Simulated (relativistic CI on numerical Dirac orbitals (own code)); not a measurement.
One change at a time: Ds⁹⁹⁺

Base calculation: Dirac-Coulomb-Breit CI, orbitals from a KLI potential per configuration, model QED (radiative potential, 1s self-energy scaled to tabulated hydrogen-like ionisation energies), unscaled Slater integrals.

CI space (outside the closed core [Ne]): 3s, 3p, 3d, 4s, 4p, 4d, 4f, 5s, 5p, 5d, 5f, 5g, 6s, 6p, 6d. Levels of other configurations are missing.

Variants: (1) valence Slater integrals scaled by 0.9; (2) QED terms removed. Shifts of the energy above 3s ²S1/2, in eV, for the lowest level and the first level of each name with at least 55 % of one term (blank where a level changes its place among those of its configuration and J or its character, or is not in the variant):

```csv
Level,Base,Δ(1),Δ(2)
3s ²S1/2,0.0,0.0,0.0
3p ²P°1/2,299.4,0.0,+18.4
3p ²P°3/2,3079.4,0.0,+19.3
3d ²D3/2,3384.1,0.0,+25.3
3d ²D5/2,3901.4,0.0,+24.4
4s ²S1/2,9054.4,0.0,+15.2
4p ²P°1/2,9174.4,0.0,+22.6
4p ²P°3/2,10306.6,0.0,+22.8
4d ²D3/2,10421.5,0.0,+25.2
4d ²D5/2,10645.2,0.0,+24.8
4f ²F°5/2,10697.2,0.0,+25.4
4f ²F°7/2,10795.9,0.0,+25.2
5s ²S1/2,12999.7,0.0,+20.3
5p ²P°1/2,13058.6,0.0,+24.0
5p ²P°3/2,13623.2,0.0,+24.0
5d ²D3/2,13679.2,0.0,+25.2
5d ²D5/2,13794.4,0.0,+25.0
5f ²F°5/2,13820.6,0.0,+25.3
5f ²F°7/2,13871.5,0.0,+25.2
5g ²G7/2,13874.8,0.0,+25.3
5g ²G9/2,13904.5,0.0,+25.2
6s ²S1/2,15055.9,0.0,+22.5
```

At this charge energies of transitions that change n are usually good to better than 1 %, and those within a shell (Δn = 0) to a few per cent.

Ionisation energy from the two ground configurations alone: base 19375.9 eV; QED terms removed 19401.4 eV. The NIST ASD value (theoretical) is 19400 eV.

Time and hardware: 3 timed runs behind this needed 0.55 to 1.2 s of wall time each, on one thread (processor not recorded).
